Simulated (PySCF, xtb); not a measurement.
C2H8FNSi, SMILES [C@H](N)([SiH2]F)C.

GFN2-xTB in xtb at its own geometry gives an orbital gap of 4.68 eV and a dipole moment of 1.79 D.

Coordinates come from a TPSSh-D3(BJ)/def2-SVP optimisation. The structure was generated by enumeration; whether it is a known compound was not checked. Other conformers were not sampled.

Question: What does PBE/def2-TZVP in PySCF give? (The exact figures need the calculation; the answer reports its results.)

Answer: gap 4.99 eV (levels -5.63 and -0.64 eV), dipole 2.08 D.
